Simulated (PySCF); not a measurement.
W(AsH3)(CO)5, C5H3AsO5W (singlet state).
Geometry (PBE0-D3(BJ)/def2-SVP, Å), atoms numbered from 1 in this order:
```xyz
15
C5H3AsO5W angstrom
W     -0.038   -0.004   -0.498
As     0.166   -0.016    2.111
H      1.497    0.267    2.773
H     -0.170   -1.267    2.894
H     -0.660    0.947    2.934
C     -0.196    0.006   -2.505
O     -0.286    0.011   -3.649
C      2.018   -0.029   -0.660
O      3.159   -0.041   -0.754
C     -2.094    0.025   -0.335
O     -3.236    0.043   -0.256
C     -0.016    2.058   -0.489
O     -0.006    3.203   -0.493
C     -0.073   -2.066   -0.509
O     -0.098   -3.211   -0.520
```

Computed, not measured: TDDFT CAM-B3LYP/def2-SVPD, vertical, gas phase, core orbitals frozen in the response, def2 core potentials past Kr in PySCF. Spin–orbit coupling is left out.

Ground-to-excited transition dipoles (e·a0, same axes as the geometry; the sign carries no meaning), for the states with f of 0.002 or more among the lowest 9:

```
state  E (eV)      μx      μy      μz
   S2   3.468  -0.150  -0.179   0.011
   S3   3.468  -0.179   0.152   0.020
   S7   3.976   0.030   0.001   0.457
   S8   4.101   0.163   0.212  -0.015
   S9   4.110   0.221  -0.169   0.044
```

(1) What oscillator strength does each state have?

(2) Which bond between heavy atoms lies closest to the direction of the S7 transition dipole?

(3) How is the summed strength of these states shared among x, y and z?

(4) What peak molar absorption coefficient would the strongest computed level give as a lone Gaussian band 0.4 eV wide at half height?

Answers

(1) f = (2/3) ΔE |μ|² with ΔE in hartree (27.2114 eV).

```csv
state,|μ|² (au),|μ| (D),f
S2,0.055,0.60,0.005
S3,0.055,0.60,0.005
S7,0.210,1.16,0.020
S8,0.072,0.68,0.007
S9,0.079,0.72,0.008
```

(2) C6–O7, W1–As2 and W1–C6, at 1° from it; next C8–O9, C14–O15, W1–C10, W1–C8, W1–C14, W1–C12, C10–O11 and C12–O13 at 89°.

(3) (2/3) Σ ΔE μα² gives 0.012 for x, 0.012 for y and 0.021 for z, 0.045 in all.

(4) ε(max) = 2.175×10⁸ f / FWHM, with the width in cm⁻¹. S7: 2.175×10⁸ × 0.0204 / 3226 ≈ 1400 L mol⁻¹ cm⁻¹.

S2/S3 and S8/S9 coincide within about 0.01 eV; within a degenerate level the directions of the single components are arbitrary.

All these states lie below the vertical ionisation energy of 8.03 eV (ΔSCF).

Time: 30 min of wall time (with the writing of density and orbital grids); peak memory 2.0 GiB. Hardware: one thread, Intel Xeon at 2.50 GHz (x86_64), no GPU (shared host).
